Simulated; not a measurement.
Consider the isomerisation: `FC(F)C[SiH3]` → `C[Si](C)(F)F`.

Gas-phase electronic energies from the program, PBE0-D4/def2-TZVP geometries. CCSD(T)/CBS adds triple-zeta CCSD(T) − MP2 to the extrapolated MP2 energy (def2 sets, frozen cores). Functionals use def2-TZVPP. B3LYP here is the variant with VWN-RPA as its local correlation; programs differ in this. One conformer a species, not always the lowest.

```
          level  ΔE (kcal/mol)  difference from CCSD(T)/CBS
    LDA (SPW92)         -105.7                          9.6
        BLYP-D4         -109.6                          5.7
       B3LYP-D4         -111.7                          3.6
        ωB97M-V         -112.3                          3.0
         B2PLYP         -113.7                          1.6
            PBE         -106.7                          8.6
          B3LYP         -111.3                          4.0
CCSD/def2-TZVPP         -113.2                          2.1
  MP2/CBS(def2)         -120.0                         -4.7
 CCSD/CBS(def2)         -116.0                         -0.7
    CCSD(T)/CBS         -115.3                            0
```

Largest T1 diagnostic among the species: 0.011.

From r2SCAN to r2SCAN0 (25 % exact exchange), in def2-TZVPP and without D4, ΔE moves by −1.2 kcal/mol. At CCSD(T), def2-SVP lies +17.8 kcal/mol from the extrapolated value and def2-TZVPP +2.7 kcal/mol. Leaving LDA and LC-ωPBE aside and taking each functional with its dispersion term where it has one, the values, not all of them listed here, spread over 7.9 kcal/mol, from B97M-V to revPBE-D4. LDA lies +1.1 kcal/mol from PBE without D4.

CCSD(T)/CBS has its own doubt, a few kJ/mol and more with outer-core shells, so smaller differences from it don't rank the levels.

Wall times of runs on species here (11 atoms): BLYP-D4/def2-TZVPP single point (2 runs), 1.6 s each; PBE-D4/def2-TZVPP single point (2 runs), 2 to 2.3 s each; PBE0-D4/def2-TZVPP single point (2 runs), 2.1 to 2.6 s each; B97M-V/def2-TZVPP single point (2 runs), 7 to 8 s each; PBE0-D4/def2-TZVP relaxation (2 runs), 18 to 21 s each; CCSD(T)/def2-TZVPP single point (2 runs), 2.1 to 2.7 min each. They ran on 4 threads of Arm Neoverse V2. The hosts were shared, so the times are rough. The program was a development build.
